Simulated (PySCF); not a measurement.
Order these species by their calculated properties.

Each SMILES stands for a single optimised conformer of the isolated species (atoms past krypton carry core potentials, spin–orbit coupling is left out); the electronic structure was computed with PySCF and density fitting.

The conformers computed, where there is a choice (atom-mapped SMILES and torsion angles):
- `[CH2:1]=[C:2]([CH3:3])[C:4](=[CH2:5])[C:6]([CH3:7])([CH3:8])[CH3:9]`: C1–C2–C4–C5 97°, C2–C4–C6–C7 -170°
- `[O:1]=[C:2]1[O:3][CH2:4][C@H:5]1[CH2:6][SiH3:7]`: C4–C5–C6–Si7 166°
- `[SiH3:1][S:2][BH:3][Br:4]`: Si1–S2–B3–Br4 0°
- `[CH3:1][P+:2]([CH3:3])([CH3:4])[Al-:5]([Cl:6])([Cl:7])[Cl:8]`: C1–P2–Al5–Cl6 -61°
- `[F:1][CH:2]([F:3])[c:4]1[cH:5][cH:6][cH:7][o:8]1`: F1–C2–C4–C5 70°
- `[CH3:1][CH2:2][c:3]1[cH:4][cH:5][c:6]([Cl:7])[cH:8][cH:9]1`: C1–C2–C3–C4 89°

The conformers of `C1C[C@H]2CCC[C@@H](C1)C2`, `C1CCC(C2CC2)CC1` and `CC1(C=C2CCC2)CCCC1` aren't listed.

**Question.** Rank by dipole moment, highest first (CAM-B3LYP/def2-SVPD at PBE0-D3(BJ)/def2-SVP geometries).
A. `FC(F)c1ccco1`
B. `[SiH3]SBBr`
C. `C[P+](C)(C)[Al-]([Cl])([Cl])[Cl]`
D. `O=C1OC[C@H]1C[SiH3]`
E. `C=C(C)C(=C)C(C)(C)C`

**Answer.** C (7.49 D), D (4.42 D), A (2.44 D), B (1.03 D), E (0.47 D).

**Question.** Rank by static isotropic polarisability, lowest first (CAM-B3LYP/def2-SVPD at PBE0-D3(BJ)/def2-SVP geometries).
A. `CC(C)[Te]C(C)C`
B. `[SiH3]SBBr`
C. `C[NH][GeH]([CH3])[CH3]`
D. `C[P+](C)(C)[Al-]([Cl])([Cl])[Cl]`
E. `CCc1ccc(Cl)cc1`
F. `FC(F)C1=CC=CO1`
G. `C1C[C@H]2CCC[C@@H](C1)C2`

**Answer.** F (60.9 au), C (77.2 au), B (83.7 au), G (98.1 au), E (108.1 au), A (119.9 au), D (124.5 au).

**Question.** Rank by lowest triplet excitation (Tamm–Dancoff), lowest first (TDA CAM-B3LYP/def2-SVPD at PBE0-D3(BJ)/def2-SVP geometries).
A. `[H][Ge]([CH3])([CH3])[NH]C`
B. `C1C[C@H]2CCC[C@@H](C1)C2`
C. `C=C(C)C(=C)C(C)(C)C`
D. `[SiH3]SBBr`

**Answer.** C (4.21 eV), D (4.63 eV), A (5.55 eV), B (7.58 eV).

**Question.** Rank by lowest singlet excitation, highest first (TDDFT CAM-B3LYP/def2-SVPD at PBE0-D3(BJ)/def2-SVP geometries).
A. `FC(F)c1ccco1`
B. `Clc1ccc(CC)cc1`
C. `C[P+](C)(C)[Al-]([Cl])([Cl])[Cl]`
D. `CC(C)[Te]C(C)C`
E. `O=C1OC[C@H]1C[SiH3]`

**Answer.** C (7.38 eV), A (6.13 eV), E (5.92 eV), B (5.22 eV), D (3.72 eV).

**Question.** Give the two extremes of that set as wavelengths.

**Answer.** `CC(C)[Te]C(C)C`: 333 nm; `C[P+](C)(C)[Al-]([Cl])([Cl])[Cl]`: 168 nm.

**Question.** Rank by vertical ionisation energy, highest first (ΔSCF CAM-B3LYP/def2-SVPD at PBE0-D3(BJ)/def2-SVP geometries).
A. `[H][Ge]([CH3])([CH3])[NH]C`
B. `[SiH3]SBBr`
C. `C1C[C@H]2CCC[C@@H](C1)C2`
D. `C1CCC(C2CC2)CC1`
E. `C[P+](C)(C)[Al-]([Cl])([Cl])[Cl]`
F. `FC(F)c1ccco1`
G. `C=C(C)C(=C)C(C)(C)C`

**Answer.** B (10.22 eV), E (10.06 eV), C (9.91 eV), D (9.76 eV), F (9.33 eV), G (8.95 eV), A (8.43 eV).

**Question.** Rank by HOMO energy, lowest first (CAM-B3LYP/def2-SVPD at PBE0-D3(BJ)/def2-SVP geometries).
A. `CC1(C=C2CCC2)CCCC1`
B. `CC(C)[Te]C(C)C`
C. `C1(C2CCCCC2)CC1`
D. `[SiH3]SBBr`
E. `CCC1=CC=C(Cl)C=C1`
F. `C=C(C)C(=C)C(C)(C)C`
G. `O=C1OC[C@H]1C[SiH3]`

**Answer.** G (-9.63 eV), D (-9.42 eV), C (-9.13 eV), F (-8.33 eV), E (-8.11 eV), A (-7.92 eV), B (-6.81 eV).

Time and hardware: 11 timed runs behind this (TDDFT CAM-B3LYP/def2-SVPD; inputs of 8 to 29 atoms) needed 57 s to 9.8 min of wall time each (median 3.4 min), on 1 to 2 threads of various Arm Neoverse and Intel Xeon processors (where recorded). Some hosts were shared with other jobs.
